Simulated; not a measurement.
All-electron atom: P3+ in [He] 2s1.75 2p6 3s2 4s0.25 (fractional occupations, a model configuration).

All-electron calculation, scalar-relativistic Kohn-Sham, revPBE, spin-polarised, spherical densities, finite nucleus; open shells are filled with parallel spins first; Fermi nuclear charge, rms radius 3.1889 fm. Program: a radial shooting solver on a logarithmic mesh with Libxc functionals.

Energy parts (hartree):
part                      energy
total                 -338.03366
kinetic                339.17781
electron-nucleus      -787.43481
Hartree                132.04264
exchange-correlation   -21.81929

Orbitals (lengths in bohr, moments of r in powers of bohr; <r^-3> diverges for s and p1/2; r(max) is where P^2 peaks):
| orbital | occ. | eigenvalue (hartree) | r(max) | <r^-3> | <r^2> |
|---|---|---|---|---|---|
| 1s up | 1 | -78.43497 | 0.06761 | - | 0.01443 |
| 1s down | 1 | -78.41791 | 0.06762 | - | 0.01443 |
| 2s up | 1 | -8.08582 | 0.4169 | - | 0.3153 |
| 2s down | 0.75 | -8.05236 | 0.4171 | - | 0.3160 |
| 2p up | 3 | -6.27353 | 0.3521 | 64.78 | 0.2860 |
| 2p down | 3 | -6.24355 | 0.3520 | 64.78 | 0.2866 |
| 3s up | 1 | -1.76510 | 1.447 | - | 3.051 |
| 3s down | 1 | -1.75810 | 1.450 | - | 3.052 |
| 3p up | 0 | -1.37828 | 1.561 | 6.921 | 3.703 |
| 3p down | 0 | -1.37158 | 1.562 | 6.940 | 3.698 |
| 3d up | 0 | -0.86451 | 1.745 | 0.4132 | 5.344 |
| 3d down | 0 | -0.85711 | 1.742 | 0.4129 | 5.291 |
| 4s up | 0.25 | -0.69219 | 3.529 | - | 15.50 |

The highest occupied level is 4s up at -18.835 eV. The configuration is held as typed, so some empty levels lie below it. The spin density at the nucleus is 21.77 e/bohr^3 (1s 0.30, 2s 20.82, 3s 0.00, 4s 0.64).

Timing: the calculation behind this took 0.19 s of wall time on one thread (processor not recorded).
